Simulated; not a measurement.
## Four-centre ligand exchange

Start structure (CH$_{7}$FOSi, closed shell), relaxed at PBE0-D4/def2-TZVP:

```
atom    x (Å)    y (Å)    z (Å)
 Si1  -0.9743  -0.2062   1.1365
  O2   0.1661   0.2191   0.0082
  C3   0.3917  -0.5581  -1.1583
  H4  -0.9078   0.8346   2.1835
  H5  -2.3162  -0.2504   0.4993
  H6  -0.6577  -1.5505   1.6855
  H7   1.1558   1.5270   0.0557
  F8   1.7643   2.2440  -0.0109
  H9   1.1840  -0.0788  -1.7329
 H10   0.7067  -1.5721  -0.8945
 H11  -0.5126  -0.6088  -1.7720
```

The step: CH₆OSi ([CH3][O][SiH3]) + HF → SiH₃F ([F][SiH3]) + CH₄O ([CH3][OH]); bonds formed: Si1–F8, O2–H7; bonds broken: Si1–O2, H7–F8. Basis: def2-TZVPP and def2-QZVPP; cores frozen in the correlated methods. Extrapolation: Hartree–Fock as exp(−7.88 √X), correlation as X^−2.97. Energies below are by CCSD(T) at an estimated basis limit (MP2 extrapolated from triple and quadruple zeta, plus CCSD(T) − MP2 in triple zeta).

(1) What are the electronic barrier and the energy of the step, from the start structure to the end structure? (An estimate is asked for; the value comes from the calculation.)

The T1 diagnostic stays at or below 0.012.

Answers

(1) By the calculation: Barrier 23.58 kcal/mol; step energy -4.20 kcal/mol (downhill); reverse barrier, their difference, 27.78 kcal/mol. Barrier and step energy count from the start structure, the reverse barrier from the end structure.

The saddle point: One imaginary mode of 591i cm⁻¹.
| pair | start (Å) | saddle (Å) | end (Å) |
| --- | --- | --- | --- |
| Si1–F8 | 3.85 | 1.98 | 1.61 |
| O2–H7 | 1.64 | 1.10 | 0.96 |
| Si1–O2 | 1.66 | 1.80 | 2.96 |
| H7–F8 | 0.94 | 1.26 | 2.30 |

Zero-point energy (harmonic, PBE0-D4): ZPE is 50.03 kcal/mol at the start and 49.44 kcal/mol at the saddle, so the barrier goes from 23.58 to 22.99 kcal/mol.

Steps of this kind, hydrogen fluoride cutting a network bond, underlie vapour etching and the fluorination step of atomic layer etching.

Labels in which every atom is bracketed show which atoms are joined, not bond orders.

For scale, one of the runs: CCSD(T)/def2-TZVPP, 233 basis functions (an equivalent command: `dft run in.yaml --threads 4`). Time: 42 s of wall clock on 4 CPU threads; the host was shared. Peak host memory: 4.2 GiB.
